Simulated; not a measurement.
Reactions of `[Cl][Sn]([Cl])([Cl])[Br]`.

Gas-phase electronic energies from the program, PBE0-D4/def2-TZVP geometries. CBS: MP2 limit from def2 TZ/QZ plus the TZ coupled-cluster correction, frozen cores. This one scheme is used for every species. DFT in def2-TZVPP. def2 core potentials past Kr. For Br, I, In, Sn outer-core shells are correlated without core-valence functions, which leaves a few kJ/mol of doubt a bond. Scalar relativity is left out up to krypton. One conformer a species, not always the lowest.

```json
{"reaction": "`[Cl][Sn]([Cl])([Cl])[Br]` + `OC(F)=C(F)F` → `[OH][Sn]([Cl])([Cl])[Br]` + `FC(F)=C(F)Cl`", "r2SCAN-D4 (kJ/mol)": "67"}
{"reaction": "`[Cl][Sn]([Cl])([Cl])[Br]` + `CC(C)(C)N[Si](F)(F)F` → `CC(C)(C)[NH][Sn]([Cl])([Cl])[Cl]` + `F[Si](F)(F)Br`", "r2SCAN-D4 (kJ/mol)": "74"}
{"reaction": "`[Cl][Sn]([Cl])([Cl])[Br]` + `OBCl` → `[Cl][SnH]([Cl])[Br]` + `OB(Cl)Cl`", "r2SCAN-D4 (kJ/mol)": "1"}
{"reaction": "`[Cl][Sn]([Cl])([Cl])[Br]` + `CCNC` → `CC[N](C)[Sn]([Cl])([Cl])[Cl]` + HBr", "r2SCAN-D4 (kJ/mol)": "86"}
{"reaction": "`[Cl][Sn]([Cl])([Cl])[Br]` + `F[SiH2][AlH2]` → `[F][Sn]([Cl])([Cl])[Br]` + `[AlH2][SiH2]Cl`", "r2SCAN-D4 (kJ/mol)": "58"}
{"reaction": "`[Cl][Sn]([Cl])([Cl])[Br]` + `C[SiH2][SiH2]F` → `[F][Sn]([Cl])([Cl])[Br]` + `C[SiH2][SiH2]Cl`", "r2SCAN-D4 (kJ/mol)": "58"}
{"reaction": "`[Cl][Sn]([Cl])([Cl])[Br]` + `C=C[SiH2]I` → `[Cl][Sn]([Cl])([Cl])[I]` + `C=C[SiH2]Br`", "r2SCAN-D4 (kJ/mol)": "-18"}
{"reaction": "`[Cl][Sn]([Cl])([Cl])[Br]` + `[NH2][In]([NH2])[SH]` → `[SH][Sn]([Cl])([Cl])[Cl]` + `[NH2][In]([NH2])[Br]`", "r2SCAN-D4 (kJ/mol)": "-21"}
{"reaction": "`[Cl][Sn]([Cl])([Cl])[Br]` + `C[CH2][Al]([SiH3])[Cl]` → `[SiH3][Sn]([Cl])([Cl])[Cl]` + `C[CH2][Al]([Cl])[Br]`", "r2SCAN-D4 (kJ/mol)": "-115"}
{"reaction": "`[Cl][Sn]([Cl])([Cl])[Br]` + `[SiH3]BCl` → `[Cl][SnH]([Cl])[Br]` + `[SiH3]B(Cl)Cl`", "r2SCAN-D4 (kJ/mol)": "-19"}
```

(1) Give the CCSD(T)/CBS values in the same order. (An estimate is asked.)

Largest T1 diagnostic: 0.014, for `[NH2][In]([NH2])[SH]`.

Results:

(1) Computed: 64, 68, 8, 79, 62, 63, -20, -19, -114, -12 kJ/mol.

Wall times of runs on species here (2 to 19 atoms): PBE0-D4/def2-TZVPP single point (29 runs), 0.5 to 15 s each on 2 to 6 threads, plus one NVIDIA H100 GPU for 3 of the runs; PBE0-D4/def2-TZVP vibrational analysis (25 runs), 3.5 s to 7.8 min each on 2 to 5 threads, plus one NVIDIA H100 GPU for 2 of the runs. They ran on various AMD EPYC, Arm Neoverse and Intel Xeon processors (where recorded). Some hosts and some GPUs were shared, so the times are rough. The program was a development build.
